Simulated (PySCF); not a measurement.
**Distorted geometries of [Ac(H2O)2]3+**

[Ac(H2O)2]3+ (singlet). PySCF 2.14.0, RKS PBE, Ac Stuttgart RSC 1997 with ECP60, O def2-SVP, H def2-SVP; non-relativistic Hamiltonian with scalar-relativistic core potentials where named; density fitting; no spin-orbit coupling. Relaxed geometry:

```xyz
7

Ac   -1.2374   -0.2409   -0.0077
O     0.1848   -0.0262    1.9649
H     1.0925    0.3830    2.0546
H    -0.0112   -0.3198    2.9013
O     0.1941    0.0798   -1.9630
H     1.0873   -0.3207   -2.1674
H     0.0119    0.6234   -2.7827
```

Order these distorted geometries by energy above the relaxed one, lowest first.
A.
```xyz
7

Ac   -1.3139   -0.3217    0.0204
O     0.1301   -0.1280    1.7993
H     1.1106    0.2502    2.1736
H     0.1291   -0.2572    2.7791
O     0.1764    0.2022   -1.7217
H     1.1600   -0.1696   -2.2172
H    -0.0701    0.6027   -2.8335
```
B.
```xyz
7

Ac   -1.2201   -0.2316   -0.0066
O     0.1987    0.0038    1.9779
H     1.0798    0.4172    2.0705
H    -0.0360   -0.3484    2.8931
O     0.1600    0.0353   -1.9523
H     1.1281   -0.3251   -2.1766
H     0.0116    0.6274   -2.8059
```
C.
```xyz
7

Ac   -1.2005   -0.2202    0.1368
O     0.2116    0.0654    1.9132
H     1.0658    0.3816    2.1060
H    -0.1404   -0.4537    2.9130
O     0.2678    0.0806   -2.0130
H     1.0872   -0.2674   -2.1752
H     0.0307    0.5923   -2.8808
```

B (0.13 eV), C (1.10 eV), A (1.99 eV).

Which forces (eV/Å) act in the one that lies 0.13 eV up?


```
Ac  -0.15 -0.03  0.17
O   -1.16 -0.64 -0.03
H    0.80  0.34  0.30
H    0.34  0.27 -0.26
O    1.83  0.50 -2.00
H   -1.72  0.50  0.49
H    0.06 -0.93  1.32
```
Forces carry noise of the integration grid, about 0.01 to 0.03 eV/Å.

Run times: 4 timed runs behind this (inputs of 7 atoms) needed 4.4 s to 2.7 min of wall time each, on 4 threads of Arm Neoverse V2. The hosts were shared with other jobs, which can slow a run.
